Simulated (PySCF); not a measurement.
Input and output

Pr(OCH3)3(NH3) (singlet in the valence; each metal's 4f electrons, 2 of them, lie in its core potential, out of spins and levels). PySCF 2.14.0, RKS CAM-B3LYP, Pr lcecp-1-SVP with ECP48, O def2-SVP, C def2-SVP, H def2-SVP, N def2-SVP; non-relativistic Hamiltonian with scalar-relativistic core potentials where named; density fitting; no spin-orbit coupling. Purpose: level CAM-B3LYP.

```python
mol = gto.M(atom='''
Pr     0.12373    -0.12373     0.12515
O      1.18830     1.43565     1.18670
C      1.92785     2.32901     1.92710
H      2.54959     2.99377     1.29122
H      1.29137     2.99263     2.54944
H      2.62663     1.82277     2.62540
O     -1.43565    -1.18830     1.18670
C     -2.32901    -1.92785     1.92710
H     -2.99377    -2.54959     1.29122
H     -1.82277    -2.62663     2.62540
H     -2.99263    -1.29137     2.54944
O      1.18153    -1.18153    -1.44146
C      1.92625    -1.92625    -2.32702
H      1.68507    -1.68507    -3.38365
H      3.01752    -1.75906    -2.21032
H      1.75906    -3.01752    -2.21032
N     -1.41523     1.41523    -1.41621
H     -2.02540     2.02540    -0.87093
H     -0.86531     2.02248    -2.02517
H     -2.02248     0.86531    -2.02517''',
    basis={'Pr': 'lcecp-1-SVP', 'O': 'def2-SVP', 'C': 'def2-SVP', 'H': 'def2-SVP', 'N': 'def2-SVP'},
    ecp={'Pr': 'lcecp-1-SVP'},
    charge=0, spin=0)
mf = dft.RKS(mol, xc='CAMB3LYP')
mf.grids.atom_grid = (75, 302)  # f atoms: unpruned, at least (60, 302)
mf = mf.density_fit()  # fitting sets: Pr AutoAux, O def2-universal-JKFIT, C def2-universal-JKFIT, H def2-universal-JKFIT, N def2-universal-JKFIT
mf.conv_tol = 1e-08; mf.max_cycle = 55
mf.kernel(dm0)  # dm0: converged density of the relaxed state
mf.nuc_grad_method().kernel()
```

Run from Python with OMP_NUM_THREADS=4; the lines above give its settings. Where DIIS fails, smearing, a level shift and second-order steps follow.
It took 19 s on 4 threads of Intel(R) Xeon(R) 6975P-C (Granite Rapids), on a shared host, from an already converged density.

Task: Where do the frontier levels lie, over both spins?

Result: HOMO -7.79 eV, LUMO 0.15 eV. The 4f levels lie in the core potential and are missing.

Task: What are the Mulliken charges and spins?

Result: 
| atom | charge (e) | spin (e) |
| --- | --- | --- |
| Pr1 | 1.128 | 0.000 |
| O2 | -0.598 | 0.000 |
| C3 | 0.212 | 0.000 |
| H4 | -0.020 | 0.000 |
| H5 | -0.020 | 0.000 |
| H6 | -0.014 | 0.000 |
| O7 | -0.598 | 0.000 |
| C8 | 0.212 | 0.000 |
| H9 | -0.020 | 0.000 |
| H10 | -0.014 | 0.000 |
| H11 | -0.020 | 0.000 |
| O12 | -0.598 | 0.000 |
| C13 | 0.211 | 0.000 |
| H14 | -0.023 | 0.000 |
| H15 | -0.015 | 0.000 |
| H16 | -0.015 | 0.000 |
| N17 | -0.266 | 0.000 |
| H18 | 0.152 | 0.000 |
| H19 | 0.152 | 0.000 |
| H20 | 0.152 | 0.000 |
The spin of the 4f electrons in the core isn't counted.

Task: What forces act on the atoms (eV/Å)?

Result: 
```
Pr  -0.01  0.01 -0.01
O   -0.03 -0.04 -0.03
C    0.10  0.13  0.10
H   -0.02 -0.01  0.01
H    0.01 -0.01 -0.02
H   -0.02  0.01 -0.02
O    0.04  0.03 -0.03
C   -0.13 -0.10  0.10
H    0.01  0.02  0.01
H   -0.01  0.02 -0.02
H    0.01 -0.01 -0.02
O   -0.03  0.03  0.04
C    0.10 -0.10 -0.14
H    0.01 -0.01  0.03
H   -0.03  0.00  0.00
H    0.00  0.03  0.00
N    0.00  0.00  0.00
H   -0.03  0.03  0.04
H    0.04  0.03 -0.03
H   -0.03 -0.04 -0.03
```
Forces carry noise of the integration grid, about 0.01 to 0.03 eV/Å.

The geometry was relaxed with PBE0 (Pr lcecp-1-SVP with ECP48, O def2-SVP, C def2-SVP, H def2-SVP, N def2-SVP).

An lcecp potential fixes the number of 4f electrons, so in runs with it no electron can move into or out of that shell.
